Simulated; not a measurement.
Calculated with an electronic-structure code (gas phase, PBE0-D4/def2-TZVP geometries, no zero-point term in ΔE). CBS: MP2 limit from def2 TZ/QZ plus the TZ coupled-cluster correction, frozen cores. Functionals use def2-TZVPP. For Br, Ga outer-core shells are correlated without core-valence functions, which leaves a few kJ/mol of doubt a bond. Scalar relativity is left out up to krypton. One conformer a species, not always the lowest.

Consider the ligand exchange at the Si–C bond: `CC(C)(C)C[SiH3]` + `C[O][Ga]([OH])[Br]` → `C[O][Ga]([Br])[O][SiH3]` + `CC(C)(C)C`.

**Question.** Is it downhill or uphill in electronic energy at CCSD(T)/CBS, and by how much? (An estimate is asked.)

**Answer.** The calculation gave: Downhill: ΔE = -111.0 kJ/mol.

**Question.** What do these levels give: B2PLYP, BLYP, PBE0, RPA@PBE/def2-TZVPP, CCSD(T)/def2-SVP, SCS-MP2/def2-TZVPP? (Estimate.)

**Answer.** Computed: B2PLYP -118.5, BLYP -115.3, PBE0 -105.0, RPA@PBE/def2-TZVPP -113.0, CCSD(T)/def2-SVP -109.8, SCS-MP2/def2-TZVPP -119.3 kJ/mol.

Largest T1 diagnostic among the species: 0.012.

The D4 term adds +5.9 kJ/mol with B3LYP and +3.3 kJ/mol with PBE0; it sums over pairs of atoms, weighted by their polarisabilities, and B3LYP, whose exchange is more repulsive, gets the larger term. From PBE to PBE0 (25 % exact exchange), in def2-TZVPP and without D4, ΔE moves by −6.8 kJ/mol. Leaving LDA and LC-ωPBE aside and taking each functional with its dispersion term where it has one, the values, not all of them listed here, spread over 32.3 kJ/mol, from BHLYP-D4 to revPBE-D4. LDA lies +7.9 kJ/mol from PBE without D4.

B3LYP here is the variant with VWN-RPA as its local correlation; programs differ in this.

Wall-clock times of runs on species here (9 to 20 atoms): revPBE-D4/def2-TZVPP single point (4 runs), 3.9 to 15 s each on 2 threads, plus one NVIDIA H100 GPU for 3 of the runs; PBE0-D4/def2-TZVP vibrational analysis, 9.2 min on one NVIDIA H100 GPU, with 2 threads. The processor was AMD EPYC 7R13 (where recorded). Some hosts and some GPUs were shared with other jobs. The program was a development build.
